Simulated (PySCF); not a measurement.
A species of formula C3H9BO has this rotational fingerprint, computed with PBE0-D3(BJ)/def2-SVP geometry optimisation, gas phase in PySCF:

- Rotational constants: A = 18502, B = 2263, C = 2245 MHz
- Dipole components: |μa| = 1.84 D, |μb| = 0.58 D, |μc| = 0.18 D
- Inertial defect: -25.54 u·Å²
- κ: -1.00

Problem. Which candidate fits, each taken in the one conformer that was computed?
A. `[BH2:1][CH2:2][CH2:3][O:4][CH3:5]` with H–B1–C2–C3 0° and 180°, B1–C2–C3–O4 179°, C2–C3–O4–C5 180°
B. `[CH3:1][CH2:2][BH:3][O:4][CH3:5]` with C1–C2–B3–O4 180°, C2–B3–O4–C5 0°
C. `[BH2:1][O:2][CH2:3][CH2:4][CH3:5]` with H–B1–O2–C3 179° and -1°, B1–O2–C3–C4 -113°, O2–C3–C4–C5 -176°
D. `[BH2:1][O:2][CH:3]([CH3:4])[CH3:5]` with H–B1–O2–C3 0° and 180°, B1–O2–C3–C4 -119°
E. `COB(C)C` (BMe2(OMe))
F. B(OCMe2)H3, `[H]B([H])([H])<-O=C(C)C`

Solution. C. It is BOCCC, a near-prolate asymmetric top, point group C1. The candidates at the same level (rigid rotor, commonest isotopes):

| SMILES | A (MHz) | B (MHz) | C (MHz) | μa (D) | μb (D) | μc (D) | Δ (u·Å²) | point group | rotor |
| --- | --- | --- | --- | --- | --- | --- | --- | --- | --- |
| BCCOC | 22085 | 2192 | 2071 | 0.61 | 0.67 | 0.00 | -9.42 | Cs | near-prolate asymmetric top |
| COB(C)C | 7282 | 3703 | 2573 | 1.01 | 1.04 | 0.02 | -9.45 | – | asymmetric top |
| [H]B([H])([H])<-O=C(C)C | 8336 | 3853 | 2785 | 6.26 | 1.40 | 0.00 | -10.37 | Cs | asymmetric top |
| BOC(C)C | 7641 | 3915 | 2938 | 1.80 | 0.00 | 0.71 | -23.19 | Cs | asymmetric top |
| BOCCC | 18502 | 2263 | 2245 | 1.84 | 0.58 | 0.18 | -25.54 | C1 | near-prolate asymmetric top |
| CCBOC | 14219 | 2432 | 2161 | 0.42 | 1.96 | 0.00 | -9.42 | – | near-prolate asymmetric top |

`BCCOC` has A 19 % too high; `COB(C)C` has B 64 % too high; `CCBOC` has A 23 % too low; `[H]B([H])([H])<-O=C(C)C` has B 70 % too high; `BOC(C)C` has B 73 % too high. No structure here is proved a minimum.

Run times: 6 timed runs behind this (PBE0-D3(BJ)/def2-SVP geometry optimisation; inputs of 14 atoms) took 20 to 86 s of wall time each (median 45 s), on one thread of various AMD EPYC and Arm Neoverse processors (where recorded). Some hosts were shared with other jobs, which can slow a run.
